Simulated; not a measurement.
Isomers of CH₈AlNSi, relaxed with PBE0-D4/def2-TZVP; electronic energies, one conformer each and not always the lowest. Functionals use def2-TZVPP; CBS adds triple-zeta CCSD(T) − MP2 to the MP2 limit of def2-TZVPP and def2-QZVPP.

(1) Order them by energy at frozen-core CCSD(T)/CBS, lowest first. (An estimate is asked.)
A. `N[CH]([AlH2])[SiH3]`
B. `C[SiH2][NH][AlH2]`
C. `C[SiH](N)[AlH2]`
D. `CN[SiH2][AlH2]`
E. `C[NH][AlH][SiH3]`
F. `[CH3][Al]([NH2])[SiH3]`

(2) How do B3LYP, MP2/CBS(def2), PBE-D4, PBE0-D4 place them (kcal/mol, against `C[SiH2][NH][AlH2]`)? (An estimate is asked.)

Results:

(1) B (0.0 kcal/mol), F (11.0 kcal/mol), C (29.7 kcal/mol), E (31.9 kcal/mol), D (50.1 kcal/mol), A (61.9 kcal/mol).

(2) Computed: 
```json
{"isomer": "`N[CH]([AlH2])[SiH3]`", "B3LYP": "61.6", "MP2/CBS(def2)": "63.6", "PBE-D4": "57.0", "PBE0-D4": "58.6"}
{"isomer": "`CN[SiH2][AlH2]`", "B3LYP": "48.3", "MP2/CBS(def2)": "53.5", "PBE-D4": "44.5", "PBE0-D4": "45.8"}
{"isomer": "`[CH3][Al]([NH2])[SiH3]`", "B3LYP": "9.7", "MP2/CBS(def2)": "13.2", "PBE-D4": "6.1", "PBE0-D4": "7.9"}
{"isomer": "`C[NH][AlH][SiH3]`", "B3LYP": "29.8", "MP2/CBS(def2)": "35.3", "PBE-D4": "25.9", "PBE0-D4": "28.0"}
{"isomer": "`C[SiH](N)[AlH2]`", "B3LYP": "29.1", "MP2/CBS(def2)": "31.7", "PBE-D4": "25.0", "PBE0-D4": "26.0"}
```

B3LYP here is the variant with VWN-RPA as its local correlation; programs differ in this.

Wall-clock times of runs on species here (12 atoms): PBE-D4/def2-TZVPP single point (6 runs), 1.9 to 3 s each; MP2/def2-QZVPP single point (6 runs), 15 to 28 s each; PBE0-D4/def2-TZVP relaxation (6 runs), 18 to 94 s each; PBE0-D4/def2-TZVP vibrational analysis (2 runs), 2.1 to 2.3 min each. They ran on 4 threads of Arm Neoverse V1 or Intel Xeon Platinum 8375C. The hosts were shared, so the times are rough. The program was a development build.
